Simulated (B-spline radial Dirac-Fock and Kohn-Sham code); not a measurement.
Model: Dirac-Fock ΔSCF + Breit + QED. Program: a radial finite-basis atomic code. Free atoms and ions in their tabulated ground configurations, energies from the vacuum level.

Q: Order these levels by binding energy, lowest first.
A. Mo⁵⁺ 3s
B. In⁶⁺ 3p3/2
C. Ru⁵⁺ 3p3/2
D. Sn⁶⁺ 3p1/2
E. Md³⁺ 5s
F. Db³⁺ 5s

A: E (513.2 eV), C (549.2 eV), A (587.8 eV), F (608.3 eV), B (773.5 eV), D (859.9 eV).

Values without a named source are computed, but for edge energies of neutral atoms, which are taken from tables.
